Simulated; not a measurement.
Pulling on the B1–Cl4 bond in BClH2 (SMILES BCl) (multiplicity 1 held, fragments rigid). Energies count from the point at 1.742 Å.
Geometry at that point (charge 0, multiplicity 1):
```xyz
4

B     -0.017    -0.399    -1.118
H     -1.066    -0.490    -1.663
H      1.016    -0.683    -1.625
Cl     0.008     0.186     0.522
```

Signs of static correlation in cc-pV(D+d)Z, with CASSCF(6,4), from runs.

| R (Å) | T1 of restricted CCSD | ⟨S²⟩ of UHF | largest double amplitude of restricted CCSD | weight of the CASSCF reference in MRCISD | CASSCF natural occupations |
|---|---|---|---|---|---|
| 1.394 | 0.009 | 0.000 | 0.046 | 0.915 | 2.00 2.00 1.99 0.01 |
| 1.568 | 0.011 | 0.000 | 0.043 | 0.914 | 2.00 1.99 1.99 0.01 |
| 1.742 | 0.013 | 0.000 | 0.037 | 0.912 | 2.00 2.00 1.99 0.02 |
| 1.916 | 0.015 | 0.000 | 0.040 | 0.912 | 2.00 2.00 1.98 0.02 |
| 2.091 | 0.016 | 0.000 | 0.062 | 0.912 | 2.00 2.00 1.97 0.03 |
| 2.352 | 0.019 | 0.000 | 0.103 | 0.912 | 2.00 2.00 1.94 0.06 |
| 2.613 | (withheld) | 0.100 | (withheld) | 0.913 | 2.00 2.00 1.90 0.10 |
| 3.049 | 0.045 | 0.761 | 0.237 | 0.914 | 2.00 2.00 1.77 0.23 |
| 3.484 | 0.080 | 0.940 | 0.379 | 0.915 | 2.00 2.00 1.53 0.47 |
| 4.007 | 0.134 | 0.994 | 0.647 | 0.916 | 2.00 2.00 1.27 0.73 |
| 4.704 | 0.191 | 1.007 | 1.021 | 0.916 | 2.00 2.00 1.10 0.90 |
| 5.575 | 0.216 | 1.009 | 1.250 | 0.916 | 2.00 2.00 1.02 0.98 |

### Question
Complete the blanks.

### Answer

- 2.613, T1 of restricted CCSD: 0.025
- 2.613, largest double amplitude of restricted CCSD: 0.147

Doubts at one or more of the structures used: active orbitals that take no part (SC-NEVPT2 on CASSCF(6,4)/cc-pV(D+d)Z); a restricted determinant that unrestricted orbitals would lower (R-CCSD(T)/cc-pV(D+d)Z); other coupled-cluster roots lie near (R-CCSD(T)/cc-pV(D+d)Z); T1 above 0.05 (R-CCSD(T)/cc-pV(D+d)Z, U-CCSD(T)/cc-pV(D+d)Z); a spin-contaminated determinant (U-CCSD(T)/cc-pV(D+d)Z).
